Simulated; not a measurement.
A set of 12 reactions (substitution), with CCSD(T)/CBS values in kJ/mol:

```json
{"reaction": "`C/C=C/CCl` + HCl → `ClCCl` + `C=CC`", "ΔE": "49.2"}
{"reaction": "`FCCF` + `CCO` → `CCOCCF` + H–F", "ΔE": "-19.0"}
{"reaction": "`C=C[Si](N)(Cl)OC` + `C#CCO` → `C#CCOC=C` + `CO[SiH](N)Cl`", "ΔE": "60.1"}
{"reaction": "`COC(O)Cl` + `COB(O)F` → `COB(F)OC` + `OC(O)Cl`", "ΔE": "13.2"}
{"reaction": "`CC(C)(C)Br` + `O[Si]Cl` → `CC(C)(C)O[Si]Cl` + HBr", "ΔE": "30.0"}
{"reaction": "`C#CC1[SiH2]S1` + `[SiH3]S` → `C#CS[SiH3]` + `C1[SiH2]S1`", "ΔE": "20.3"}
{"reaction": "`ClC(=[Se])CBr` + HCl → `ClCBr` + `ClC=[Se]`", "ΔE": "53.8"}
{"reaction": "`CC[SiH]([AlH2])S` + `O=CO` → `CCOC=O` + `[AlH2][SiH2]S`", "ΔE": "75.0"}
{"reaction": "`B[SiH2]CS` + CH₃OH → `B[SiH2]COC` + H₂S", "ΔE": "36.1"}
{"reaction": "`CC(C)[NH][Zr]([Cl])([Cl])[Cl]` + `CC(C)[O][Cd][OH]` → `CC(C)[O][Cd][O]C(C)C` + `[NH2][Zr]([Cl])([Cl])[Cl]`", "ΔE": "20.4"}
{"reaction": "`CC(F)OCF` + `BN` → `BNC(C)F` + `OCF`", "ΔE": "2.0"}
{"reaction": "`CC(C)C(N)=O` + `[OH][Ge]([OH])([SiH3])[Cl]` → `C[O][Ge]([OH])([SiH3])[Cl]` + `CCC(N)=O`", "ΔE": "61.3"}
```

Calculated with an electronic-structure code (gas phase, PBE0-D4/def2-TZVP geometries, no zero-point term in ΔE). CBS: MP2 limit from def2 TZ/QZ plus the TZ coupled-cluster correction, frozen cores. This one scheme is used for every species. Functionals use def2-TZVPP. B3LYP here is the variant with VWN-RPA as its local correlation; programs differ in this. def2 core potentials past Kr. For Br, Cd, Ge, Se, Zr outer-core shells are correlated without core-valence functions, which leaves a few kJ/mol of doubt a bond. Scalar relativity is left out up to krypton. Each species was taken in one conformer, which may not be the lowest. Close contacts that the SMILES don't draw, and that count in the energies: S···Al 2.51 Å in `CC[SiH]([AlH2])S`.

(1) Give the mean, mean absolute and largest difference (level minus CCSD(T)/CBS, kJ/mol) for: r2SCAN-D4, B3LYP-D4, ωB97X-V, ωB97M-V, r2SCAN, B3LYP, HF/def2-TZVPP, MP2/def2-TZVPP, SCS-MP2/def2-TZVPP, CCSD/def2-TZVPP, CCSD(T)/def2-TZVPP, HF/def2-QZVPP, SCS-MP2/def2-QZVPP, MP2/CBS(def2). (An estimate is asked.)

The largest T1 diagnostic in the set is 0.016, for `O=CO` (customary mark 0.02).

CCSD(T)/CBS is a level of theory with its own doubt, and the functionals carry their triple-zeta basis error, so these figures describe this set and don't rank the functionals.

Results:

(1) Computed: 
```json
{"level": "r2SCAN-D4", "mean": "-1.9", "mean absolute": "5.9", "largest": "-14.3"}
{"level": "B3LYP-D4", "mean": "-3.8", "mean absolute": "5.9", "largest": "-11.5"}
{"level": "ωB97X-V", "mean": "-3.5", "mean absolute": "5.9", "largest": "10.2"}
{"level": "ωB97M-V", "mean": "-1.4", "mean absolute": "4.4", "largest": "9.6"}
{"level": "r2SCAN", "mean": "-2.1", "mean absolute": "6.2", "largest": "-15.4"}
{"level": "B3LYP", "mean": "-5.6", "mean absolute": "9.0", "largest": "17.7"}
{"level": "HF/def2-TZVPP", "mean": "-7.1", "mean absolute": "11.5", "largest": "-37.1"}
{"level": "MP2/def2-TZVPP", "mean": "2.9", "mean absolute": "3.8", "largest": "9.6"}
{"level": "SCS-MP2/def2-TZVPP", "mean": "-0.1", "mean absolute": "1.7", "largest": "-3.5"}
{"level": "CCSD/def2-TZVPP", "mean": "-1.4", "mean absolute": "3.1", "largest": "-6.6"}
{"level": "CCSD(T)/def2-TZVPP", "mean": "-0.8", "mean absolute": "2.3", "largest": "-5.3"}
{"level": "HF/def2-QZVPP", "mean": "-7.3", "mean absolute": "11.6", "largest": "-38.3"}
{"level": "SCS-MP2/def2-QZVPP", "mean": "0.4", "mean absolute": "1.5", "largest": "4.0"}
{"level": "MP2/CBS(def2)", "mean": "3.7", "mean absolute": "5.2", "largest": "9.6"}
```

Wall-clock times of runs on species here (2 to 23 atoms): PBE0-D4/def2-TZVPP single point (47 runs), 0.15 to 17 s each on 2 to 8 threads, plus one NVIDIA H100 GPU for 8 of the runs; B3LYP-D4/def2-TZVPP single point (47 runs), 0.25 to 27 s each on 2 to 8 threads, plus one NVIDIA H100 GPU for 8 of the runs; wB97X-V/def2-TZVPP single point (47 runs), 0.4 to 26 s each on 2 to 8 threads, plus one NVIDIA H100 GPU for 8 of the runs; CCSD(T)/def2-QZVPP single point (10 runs), 0.75 s to 8 min each on 2 to 4 threads, plus one NVIDIA H100 GPU for one of the runs; PBE0-D4/def2-TZVP relaxation (47 runs), 0.6 s to 2.3 min each on 2 to 8 threads, plus one NVIDIA H100 GPU for 9 of the runs; PBE0-D4/def2-TZVP vibrational analysis (41 runs), 1.2 s to 5.7 min each on 2 to 8 threads, plus one NVIDIA H100 GPU for 6 of the runs. They ran on various AMD EPYC, Arm Neoverse and Intel Xeon processors (where recorded). Some hosts and some GPUs were shared, so the times are rough. The program was a development build.
